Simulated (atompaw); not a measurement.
Building the PAW (atompaw) potential for Zr (Z = 40) (LDA (PW92), scalar-relativistic).

Input for atompaw 4.2.0.5:

```
Zr 40
LDA-PW scalarrelativistic loggrid 1500 logderivrange -2 5 176
5 5 4 0 0 0
5 1 0
4 2 2
0 0 0
c
c
c
c
v
c
c
c
v
c
v
2
3.00 2.70 2.55 2.15
y
0.85
n
y
3
n
y
1.35
n
custom rrkj vanderbiltortho besselshape
3 -0.5 troulliermartins
3.00
3.00
3.00
3.00
2.95
3.00
PWSCFOUT
UPFDX 0.0125d0 UPFXMIN -7.d0 UPFZMESH 40.d0
END
```

Command:

```bash
atompaw < Zr.input > Zr.log
```

Output (summary file):

```
Completed calculations for Zr (AE)

 Exchange-correlation type: LDA, Perdew-Wang correlation

 Radial integration grid is logarithmic
 r0 =   2.1400192E-04 h =   8.5600766E-03   n =      1500 rmax =   8.0000000E+01

 Scalar relativistic calculation

 AEatom converged in  36 iterations
   nz     =  40.00
   delta  =       4.708860783439E-16

 All Electron Orbital energies:
  n  l      occupancy      energy
  1  0      2.0000000E+00 -1.3082104E+03
  2  0      2.0000000E+00 -1.8130566E+02
  3  0      2.0000000E+00 -2.9666331E+01
  4  0      2.0000000E+00 -4.0070048E+00
  5  0      2.0000000E+00 -3.3728658E-01
  2  1      6.0000000E+00 -1.6181039E+02
  3  1      6.0000000E+00 -2.3316212E+01
  4  1      6.0000000E+00 -2.3890936E+00
  5  1      0.0000000E+00 -1.1369111E-01
  3  2      1.0000000E+01 -1.2857847E+01
  4  2      2.0000000E+00 -2.7450552E-01

 Total energy
   Total                    :    -7189.19531116112648

 ---
 Completed calculations for Zr (SC)

 Exchange-correlation type: LDA, Perdew-Wang correlation

 Radial integration grid is logarithmic
 r0 =   2.1400192E-04 h =   8.5600766E-03   n =      1500 rmax =   8.0000000E+01

 Scalar relativistic calculation

 SCatom converged in   3 iterations
   nz     =  40.00
   delta  =       9.333317852598E-18

 Valence Electron Orbital energies:
  n  l      occupancy      energy
   5  0      2.0000000E+00 -3.3728658E-01
   5  1      0.0000000E+00 -1.1369111E-01
   4  2      2.0000000E+00 -2.7450552E-01

 Total energy
   Total                    :    -7189.19531115935115
   Valence                  :     -222.60932784771865

 PAW parameters:
       lmax =            2
         rc =    3.0145451773161365
        irc =         1117
   rc_shape =    2.7202406913299546
    rc_vloc =    2.5620173390598304
    rc_core =    2.1588546810488025
   Vloc: Norm-conserving Troullier-Martins with l= 3;e=  -5.0000E-01
   Projector type: RRKJ pseudization + Vanderbilt ortho.
   Bessel compensation charge shape zeroed at   2.7202E+00

 Number of basis functions     6
 No.   n  nodes  l      Energy         Cp coeff         Occ
  1    5    4    0   -0.3372866E+00  0.9155798E+02  0.2000000E+01
  2  999    5    0    0.8500000E+00  0.3015533E+01  0.0000000E+00
  3    5    3    1   -0.1136911E+00  0.4956642E+02  0.0000000E+00
  4  999    4    1    0.3000000E+01  0.7414072E-01  0.0000000E+00
  5    4    1    2   -0.2745055E+00  0.2492111E+01  0.2000000E+01
  6  999    2    2    0.1350000E+01 -0.9149406E+00  0.0000000E+00

 Eigenvalues of overlap operator (in the basis of projectors):
    1        4.65886219E-02
    2        9.02481839E-02
    3        1.78464220E+00
    4        9.24879087E+01
    5        1.72296675E+02
    6        8.13089386E+02

 Orbital leakage outside PAW augmentation regions
   orb  is_core?  %out_of_sphere
   1 0    T           0.00
   2 0    T           0.00
   3 0    T           0.00
   4 0    T           0.13
   5 0    F          67.10
   2 1    T          -0.00
   3 1    T           0.00
   4 1    T           0.73
   5 1    F          88.30
   3 2    T           0.00
   4 2    F          21.47

 Summary of PAW energies
   Total valence energy     :   -222.60932981449719
   Smooth energy            :      2.14131447100664
   One center               :   -224.75064428550382
   Smooth kinetic           :      2.87098584806497
   Vloc energy              :     -0.66077298252420
   Smooth exch-corr         :     -5.48649564588781
   One-center xc            :   -214.33156330097452
```

Note: ghost state, extra bound levels that the all-electron valence spectrum of the same l lacks: s at -31.2 eV. A true bound ghost makes a file unfit for plane-wave use.

The run took about 4.6 s on one core of a shared server CPU.
